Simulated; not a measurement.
Rn XXI, configuration [Kr] 4d10 4f14 5s2 5p4. All-electron calculation, Dirac Kohn-Sham, PBE, spin-unpolarised, spherical densities, point nucleus; open shells are shared between the two j in proportion to 2j + 1. Program: a radial shooting solver on a logarithmic mesh with Libxc functionals.

X-ray form factor f0, the Fourier transform of the density (f0(0) = 66):

sin(theta)/lambda (1/angstrom)  f0 (electrons)
0.05                                    65.815
0.1                                     65.266
0.15                                    64.370
0.2                                     63.159
0.25                                    61.667
0.3                                     59.941
0.4                                     55.974
0.5                                     51.632
0.6                                     47.239
0.8                                     39.126
1                                       32.452
1.25                                    26.088
1.5                                     21.518
2                                       16.170

Time and hardware: the run behind this took 0.22 s of wall time on one thread (processor not recorded).
